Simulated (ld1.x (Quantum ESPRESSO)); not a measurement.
**Configuration tests for silver (RRKJ)**

* Element: Ag
* Generator: ld1.x (Quantum ESPRESSO) 7.5
* Type: norm-conserving RRKJ (Kleinman–Bylander form)
* Functional: LDA (PZ)
* Relativity: scalar-relativistic
* Frozen core: [Ar] 3d10
* Valence charge: 19
* Reference configuration: 4s2 4p6 4d10 5s1 5p0
* Partial waves: 4s (bound): rc 0.90 bohr; 4p (bound): rc 1.35 bohr; 4d (bound): rc 2.00 bohr
* Local potential: all-electron potential smoothed inside 0.90 bohr (lloc = -2)
* Core correction: a·sin(br)/r model core inside 0.65 bohr
* rho0: 0.01

Occupied shells without a wave of their own: 5s. They enter only through the test configuration that unscreens the potential, and ld1.x also counts them in the model core charge.

Energies are relative to the spin-unpolarised reference configuration 4s2 4p6 4d10 5s1 5p0; without spin polarisation the order of configurations can differ from experiment. Spin-polarised rows fill each open shell by Hund’s rule, majority spin first.

ld1.x takes every shell without a wave as core, so the model core holds the 5s electrons as well and exchange and correlation see them twice. This cancels in the reference configuration, but the file is broken for other ones, and its errors say nothing about a proper core correction.

| valence configuration | charge | ΔE all-electron (eV) | error AE − PS (meV) |
| --- | --- | --- | --- |
| 4s2 4p6 4d10 5s0 5p0 | +1 | 8.102 | -303 |
| 4s2 4p6 4d9 5s0 5p0 | +2 | 30.485 | -566 |
| 4s2 4p6 4d8 5s0 5p0 | +3 | 66.919 | -824 |
| 4s2 4p6 4d10 5s0 5p1 | 0 | 4.021 | -152 |
| 4s2 4p5 4d10 5s1 5p0 | +1 | 65.351 | -259 |
| 4s2 4p6 4d9 5s1 5p0 | +1 | 13.379 | -34 |
| 4s2 4p6 4d10 5s0.5 5p0 | +0.5 | 3.186 | -107 |
| 4s2 4p6 4d10 5s1 5p0 (spin-polarised) | 0 | -0.149 | -25 |
| 4s2 4p6 4d9 5s0 5p0 (spin-polarised) | +2 | 30.325 | -557 |

Levels in the configuration 4s2 4p6 4d10 5s0 5p0:

```
level  all-electron (eV)  pseudo (eV)
   4s           -103.366     -103.638
   4p            -66.985      -67.243
   4d            -15.919      -16.155
```

Timing: the calculation behind this took 1.5 s of wall time on one thread (processor not recorded).
